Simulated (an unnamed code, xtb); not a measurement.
Final energies of Al(Et)2 (drawn as C[CH2][Al][CH2]C), multiplicity 2 in kcal/mol relative to the start "torsions set: C2-Al1-C9-C10 = 60 deg, C9-Al1-C2-C3 = 120 deg", each level at its own relaxed geometry (xtb for GFN2-xTB, else the unnamed code in def2-TZVP; the unnamed code runs unrestricted). These are local relaxations, not a global search.

GFN2-xTB has no spin polarisation.

The structure taken as zero, at PBE0/def2-TZVP:

```xyz
15

Al     0.4024     0.6315    -1.0397
C      1.1640    -0.6106     0.3054
C      2.6620    -0.8940     0.2734
H      0.5928    -1.5451     0.2008
H      0.8671    -0.2107     1.2859
H      3.2471     0.0195     0.4104
H      2.9701    -1.3235    -0.6837
H      2.9680    -1.5950     1.0567
C     -1.5502     0.9883    -0.9902
C     -2.2637     0.5909     0.3021
H     -1.9796     0.4468    -1.8454
H     -1.7223     2.0464    -1.2198
H     -1.8861     1.1504     1.1627
H     -2.1294    -0.4699     0.5311
H     -3.3421     0.7752     0.2502
```
Charge 0, spin multiplicity 2.

| start | ends at PBE0 as | GFN2-xTB | PBE | PBE0 |
|---|---|---|---|---|
| torsions set: C2-Al1-C9-C10 = 60 deg, C9-Al1-C2-C3 = 120 deg | same bonds (C1) | 0.0 | 0.0 | 0.0 |
| torsions set: C2-Al1-C9-C10 = -60 deg, C9-Al1-C2-C3 = -60 deg | same bonds (C2); against the zero: another conformation, C–Al–C–C torsions 48° against 16/180° | 0.2 | 0.5 | 0.5 |
